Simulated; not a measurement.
The einsteinium ion Es+, configuration [Rn] 5f(up 5.5, down 5.5) 7s(up 0.5, down 0.5) (fractional occupations, a model configuration). Method: scalar-relativistic Kohn-Sham, SCAN, spin-polarised, spherical densities, finite nucleus; meta-GGA in the generalised Kohn-Sham scheme; Fermi nuclear charge, rms radius 5.85 fm (estimated from 0.836 A^(1/3) + 0.57 fm); computed with a radial shooting solver on a logarithmic mesh with Libxc functionals.

Unscreened Slater integrals over Kohn-Sham orbitals (hartree). They are taken over the spin-up orbitals.

\begin{tabular}{lr}
integral & value \\ \hline
F0(7s,7s) & 0.25482 \\
F0(7s,5f) & 0.32434 \\
G3(7s,5f) & 0.018740 \\
F0(7s,6p) & 0.31350 \\
G1(7s,6p) & 0.033367 \\
F0(7s,6s) & 0.32147 \\
G0(7s,6s) & 0.012455 \\
F0(5f,5f) & 0.79860 \\
F2(5f,5f) & 0.38929 \\
F4(5f,5f) & 0.25227 \\
F6(5f,5f) & 0.18461 \\
F0(5f,6p) & 0.62400 \\
F2(5f,6p) & 0.26978 \\
G2(5f,6p) & 0.17818 \\
G4(5f,6p) & 0.13006 \\
F0(5f,6s) & 0.73380 \\
G3(5f,6s) & 0.22675 \\
F0(6p,6p) & 0.55035 \\
F2(6p,6p) & 0.30013 \\
F0(6p,6s) & 0.60848 \\
G1(6p,6s) & 0.36974 \\
F0(6s,6s) & 0.69935 \\
\end{tabular}

Derived for the open shells (J is the average intra-shell exchange parameter used in DFT+U). 5f: F4/F2 = 0.648, F6/F2 = 0.474, J = (286 F2 + 195 F4 + 250 F6)/6435 = 0.03212 hartree.

Run time: the run behind this needed 1.2 s of wall time on one thread (processor not recorded).
